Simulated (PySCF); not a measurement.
These are PBE-D3(BJ)/def2-TZVP // BP86-D3(BJ)/def2-SVP (PySCF) values and carry that method's errors. Gas-phase values, no solvent. 

Reference species: [Ti(F)4] (neutral, multiplicity 1).

* **HOMO**: -10.43 eV
* **charge on the central atom (meta-Löwdin)**: 1.54 e

Changed species: [Ti(CH3)4] (4 of 4 F replaced by CH3; the reference has 0 of 4 F replaced by CH3).

Question: Predict the effect on the HOMO and charge on the central atom (meta-Löwdin).

Answer: the HOMO goes up by 4.29 eV, to -6.14 eV; the charge on the central atom (meta-Löwdin) falls by 0.33 e, to 1.21 e.
